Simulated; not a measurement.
Values are calculated unless marked as measured or tabulated.
Po+, 83 electrons, occupied as [Xe] 4f13.5 5d9.5 6s2 6p4 (fractional occupations, a model configuration).

Code: a radial shooting solver on a logarithmic mesh with Libxc functionals. Model: Dirac Kohn-Sham, PBEsol, spin-unpolarised, spherical densities, point nucleus; open shells fill j = l - 1/2 first.

Energy parts (eV):
total: -605125.28
kinetic: 711276.31
electron-nucleus: -1535841.92
Hartree: 230329.06
exchange-correlation: -10888.73

Orbitals (lengths in bohr, moments of r in powers of bohr):
| orbital | occ. | eigenvalue (eV) | <1/r> |
|---|---|---|---|
| 1s1/2 | 2 | -93105.13 | 105.4 |
| 2s1/2 | 2 | -16807.32 | 26.15 |
| 2p1/2 | 2 | -16154.93 | 26.08 |
| 2p3/2 | 4 | -13699.39 | 20.52 |
| 3s1/2 | 2 | -4096.869 | 9.577 |
| 3p1/2 | 2 | -3802.225 | 9.482 |
| 3p3/2 | 4 | -3250.558 | 8.024 |
| 3d3/2 | 4 | -2770.093 | 7.925 |
| 3d5/2 | 6 | -2653.623 | 7.607 |
| 4s1/2 | 2 | -969.1043 | 4.083 |
| 4p1/2 | 2 | -840.5199 | 3.973 |
| 4p3/2 | 4 | -703.0160 | 3.468 |
| 4d3/2 | 4 | -494.4776 | 3.278 |
| 4d5/2 | 6 | -468.7629 | 3.166 |
| 4f5/2 | 6 | -197.5775 | 2.852 |
| 4f7/2 | 7.5 | -191.5159 | 2.810 |
| 5s1/2 | 2 | -187.7750 | 1.737 |
| 5p1/2 | 2 | -142.0410 | 1.619 |
| 5p3/2 | 4 | -114.0385 | 1.434 |
| 5d3/2 | 4 | -49.0035 | 1.176 |
| 5d5/2 | 5.5 | -45.3135 | 1.134 |
| 6s1/2 | 2 | -26.9184 | 0.6636 |
| 6p1/2 | 2 | -16.4478 | 0.5564 |
| 6p3/2 | 2 | -13.2644 | 0.4880 |

The highest occupied level is 6p3/2 at -13.264 eV. The density falls to 0.001 e/bohr^3 at r = 4.31 bohr.

Time and hardware: the calculation behind this took 0.2 s (wall time) on one thread (processor not recorded).
